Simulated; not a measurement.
Results of a calculation; reference values are marked as such.
Trend from Rf3+ to Hs3+: ionisation energy by Delta-SCF between NIST ground configurations, and size. Code: a radial shooting solver on a logarithmic mesh with Libxc functionals. Model: scalar-relativistic Kohn-Sham, PBE, spin-polarised, spherical densities, finite nucleus; open shells are filled with parallel spins first (spin-orbit coupling, left out, can overturn this in heavy ions); Fermi nuclear charge, rms radius of each element as measured or else 0.836 A^(1/3) + 0.57 fm.

species      configuration  IE (eV)  NIST (eV)       kind  -e(HOMO) (eV)  r at 0.001 e/bohr^3 (bohr)
Rf3+         [Rn] 5f14 7s1   32.235      31.87     theory    28.425 (7s)                        3.80
Db3+         [Rn] 5f14 6d2   33.178         33     theory    28.006 (6d)                        3.58
Sg3+         [Rn] 5f14 6d3   35.400       35.5  semi-emp.    30.037 (6d)                        3.63
Bh3+         [Rn] 5f14 6d4   37.550       37.3  semi-emp.    32.001 (6d)                        3.63
Hs3+     [Rn] 5f14 6d4 7s1   39.065       37.7  semi-emp.    34.621 (7s)                        3.74

Reference values: NIST Atomic Spectra Database (exp. = measured, semi-emp. = semi-empirical, theory = theoretical value adopted there). Open shells are spherical and high-spin; term and fine-structure splittings are not resolved. Spin-orbit splitting is averaged out at the scalar-relativistic level.

Cost: 10 timed runs behind this took 0.45 to 0.47 s of wall time each (median 0.46 s), on one thread (processor not recorded).
